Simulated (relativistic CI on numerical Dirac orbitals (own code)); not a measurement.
**Forbidden transitions in Es²⁹⁺**

Method of calculation: Dirac-Coulomb-Breit CI, separate exchange-only KLI orbitals for each configuration, model QED, unscaled Slater integrals (own radial code, finite nucleus).

CI space (outside the closed core [Kr] 4d10 4f14): 5s2.5p6.5d2, 5s2.5p6.5d.5f, 5s2.5p5.5d3, 5s2.5p6.5d.6s, 5s2.5p6.5d.5g, 5s.5p6.5d3, 5s2.5p5.5d2.5f, 5s2.5p6.5d.6p, 5s2.5p6.5f.6s, 5s2.5p5.5d2.5g, 5s.5p6.5d2.5f, 5s2.5p6.6s.6p, 5s2.5p6.5d.6d, 5s2.5p6.5f.5g, 5s2.5p5.5d2.6s, 5s.5p6.5d2.5g, 5s2.5p6.5d.6f, 5s2.5p6.5d.7s, 5s2.5p6.5g.6p, 5s2.5p5.5d2.6p, 5s2.5p6.5f2, 5s2.5p5.5f3, 5s2.5p6.6s2, 5s2.5p5.5f.6s2, 5s2.5p6.5g2, 5s2.5p5.5f.5g2, 5p6.5d4, 5p5.5d5, 5p5.5d4.5f, 5s2.5p6.5f.6p, 5s2.5p5.5f2.6p, 5s2.5p6.5g.6s, 5s2.5p5.5f.5g.6s, 5s2.5p6.6p2, 5s2.5p5.5f.6p2. Double excitations out of closed p, d and f shells are left out; levels of such configurations are missing from the list, as are those of other unlisted configurations, and high levels can miss mixing partners. These lack a partner that the ground configuration has and come out too high: 5s2.5p5.5d2.5g, 5s.5p6.5d2.5f, 5s2.5p5.5d2.6s, 5s.5p6.5d2.5g, 5s2.5p5.5d2.6p.

```csv
λ vac (Å),Lower,Upper,Type,A (s⁻¹),gf,Branching (%)
61.525,5s2.5p6.5d2 3F_3 [3],5s2.5p6.5d.6s 1D_2 [105],E2,2.02e+07,5.74e-05,8.7
61.876,5s2.5p6.5d2 3F_3 [3],5s2.5p6.5d.6s 3D_3 [104],E2,2.41e+07,9.67e-05,12.8
62.032,5s2.5p6.5d2 3F_2 [1],5s2.5p6.5d.6s 3D_2 [91],E2,5.08e+07,1.46e-04,27.2
62.228,5s2.5p6.5d2 3F_2 [1],5s2.5p6.5d.6s 3D_1 [90],E2,4.57e+07,7.96e-05,30.5
62.345,5s2.5p6.5d2 3P_2 [4],5s2.5p6.5d.6s 1D_2 [105],E2,1.01e+07,2.94e-05,4.3
62.653,5s2.5p6.5d2 1G_4 [6],5s2.5p6.5d.6s 1D_2 [105],E2,3.78e+07,1.11e-04,16.3
62.705,5s2.5p6.5d2 3P_2 [4],5s2.5p6.5d.6s 3D_3 [104],E2,1.99e+07,8.21e-05,10.6
62.993,5s2.5p6.5d2 3P_1 [5],5s2.5p6.5d.6s 3D_3 [104],E2,1.42e+07,5.92e-05,7.6
63.017,5s2.5p6.5d2 1G_4 [6],5s2.5p6.5d.6s 3D_3 [104],E2,2.49e+07,1.04e-04,13.2
63.910,5s2.5p6.5d2 3P_0 [2],5s2.5p6.5d.6s 3D_2 [91],E2,1.33e+07,4.07e-05,7.1
67.940,5s2.5p6.5d2 3F_3 [3],5s2.5p6.5d.6s 3D_2 [91],E2,2.72e+07,9.40e-05,14.5
68.144,5s2.5p6.5d2 3F_4 [7],5s2.5p6.5d.6s 1D_2 [105],E2,4.38e+07,1.52e-04,18.9
68.174,5s2.5p6.5d2 3F_3 [3],5s2.5p6.5d.6s 3D_1 [90],E2,2.78e+07,5.80e-05,18.5
68.574,5s2.5p6.5d2 3F_4 [7],5s2.5p6.5d.6s 3D_3 [104],E2,4.34e+07,2.14e-04,23.1
68.910,5s2.5p6.5d2 1D_2 [8],5s2.5p6.5d.6s 1D_2 [105],E2,4.27e+07,1.52e-04,18.4
68.940,5s2.5p6.5d2 3P_2 [4],5s2.5p6.5d.6s 3D_2 [91],E2,9.80e+06,3.49e-05,5.2
69.182,5s2.5p6.5d2 3P_2 [4],5s2.5p6.5d.6s 3D_1 [90],E2,2.80e+07,6.03e-05,18.7
69.317,5s2.5p6.5d2 1G_4 [6],5s2.5p6.5d.6s 3D_2 [91],E2,4.54e+07,1.64e-04,24.3
69.351,5s2.5p6.5d2 1D_2 [8],5s2.5p6.5d.6s 3D_3 [104],E2,8.12e+06,4.10e-05,4.3
69.533,5s2.5p6.5d2 3P_1 [5],5s2.5p6.5d.6s 3D_1 [90],E2,2.37e+07,5.16e-05,15.8
71.596,5s2.5p6.5d2 1S_0 [9],5s2.5p6.5d.6s 1D_2 [105],E2,8.87e+06,3.41e-05,3.8
78.762,5s2.5p6.5d2 3F_4 [7],5s2.5p6.5d.5f 3H°_6 [87],M2,1.29e+04,1.56e-07,27.7
80.021,5s2.5p5.5d3 3I°_7 [45],5s2.5p5.5d2.5f 3L_9 [236],M2,1.45e+04,2.64e-07,91.2
86.244,5s2.5p6.5d2 1G_4 [6],5s2.5p5.5d3 3H°_6 [51],M2,5.86e+03,8.50e-08,20.5
113.64,5s2.5p5.5d3 3I°_7 [45],5s2.5p5.5d3 3I°_6 [130],E2,5.05e+05,1.27e-05,4.0
113.64,5s2.5p5.5d3 3I°_7 [45],5s2.5p5.5d3 3I°_6 [130],M1,6.14e+06,1.54e-04,48.1
117.77,5s2.5p5.5d3 3H°_6 [51],5s2.5p5.5d3 3I°_6 [130],E2,6.57e+05,1.78e-05,5.1
117.77,5s2.5p5.5d3 3H°_6 [51],5s2.5p5.5d3 3I°_6 [130],M1,3.11e+06,8.40e-05,24.3
125.10,5s2.5p5.5d3 3G°_5 [59],5s2.5p5.5d3 3I°_6 [130],E2,3.22e+05,9.82e-06,2.5
125.10,5s2.5p5.5d3 3G°_5 [59],5s2.5p5.5d3 3I°_6 [130],M1,6.75e+05,2.06e-05,5.3
500.07,5s2.5p6.5d2 3P_1 [5],5s2.5p6.5d2 1S_0 [9],M1,1.23e+05,4.60e-06,98.4
538.32,5s2.5p5.5d3 3G°_5 [19],5s2.5p5.5d3 3H°_6 [51],M1,8.92e+03,5.04e-06,31.2
574.10,5s2.5p6.5d2 3F_3 [3],5s2.5p6.5d2 1D_2 [8],M1,1.09e+04,2.68e-06,14.4
619.07,5s2.5p6.5d2 3F_2 [1],5s2.5p6.5d2 3P_2 [4],M1,2.54e+04,7.29e-06,99.1
633.46,5s2.5p6.5d2 3F_3 [3],5s2.5p6.5d2 3F_4 [7],M1,5.49e+04,2.97e-05,78.2
636.04,5s2.5p5.5d3 5G°_5 [37],5s2.5p5.5d3 3H°_6 [69],M1,3.57e+04,2.81e-05,37.1
654.36,5s2.5p6.5d2 3P_2 [4],5s2.5p6.5d2 1D_2 [8],M1,4.44e+04,1.42e-05,59.0
672.79,5s2.5p5.5d3 3H°_6 [23],5s2.5p5.5d3 3I°_7 [45],M1,1.76e+04,1.79e-05,99.0
685.65,5s2.5p5.5d3 5G°_6 [38],5s2.5p5.5d3 3H°_6 [69],M1,3.97e+04,3.64e-05,41.3
687.14,5s2.5p6.5d2 3P_1 [5],5s2.5p6.5d2 1D_2 [8],M1,1.94e+04,6.87e-06,25.8
713.43,5s2.5p6.5d2 3F_2 [1],5s2.5p6.5d2 3F_3 [3],M1,5.18e+04,2.77e-05,100.0
730.11,5s2.5p5.5d3 3G°_5 [19],5s2.5p5.5d3 5G°_6 [38],M1,9.98e+03,1.04e-05,22.7
765.25,5s2.5p5.5d3 3H°_6 [23],5s2.5p5.5d3 5G°_6 [38],M1,2.96e+04,3.38e-05,67.3
777.51,5s2.5p6.5d2 1G_4 [6],5s2.5p6.5d2 3F_4 [7],M1,1.51e+04,1.24e-05,21.6
823.27,5s2.5p6.5d2 3P_0 [2],5s2.5p6.5d2 3P_1 [5],M1,2.29e+04,6.97e-06,86.1
```

Terms are leading LS components. Brackets give the number of a level in order of energy, since labels repeat. The list gives strong lines, with weight on those to low levels, among the lowest 400 of 6593 levels, so that lines to higher ones, which can be the strongest, are missing. Levels whose partners in the same complex of configurations lie outside the list can be far off, and so can their lines. Rates are taken at the computed energies, electric ones in the length gauge.

At this charge energies of transitions that change n are usually good to better than 1 %, and those within a shell (Δn = 0) to a few per cent. Terms inside the open d or f shell come out 10 to 20 % too wide with unscaled integrals.

LS names give the leading component of a level, which can be under half, so a name can repeat, a term be missing and a line seem to break the LS rules.

Time and hardware: the run behind this took 11 s on one thread of Arm Neoverse V1. The host was shared with other jobs.
